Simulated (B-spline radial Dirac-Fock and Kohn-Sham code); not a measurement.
Calculated with an atomic code on a B-spline grid, using multi-electron Dirac-Fock with separately optimised hole states, Breit and Lamb-shift corrections added in first order. No correlation.

Q: An atom or ion in its tabulated ground configuration has these computed binding energies (the last is its least bound level). Which is it?

```csv
level,binding energy (eV)
1s,152867.7
2s,37561.3
2p,32849.2
```

A: Fm⁹¹⁺: Z = 100 with 9 electrons, [He] 2s2 2p5. The hydrogen-like estimate √(E/Ry) = 106.0 for the K level lies 6.0 above Z (screening lowers it, relativity raises it); the outermost level, at 32849.2 eV, fixes the charge.
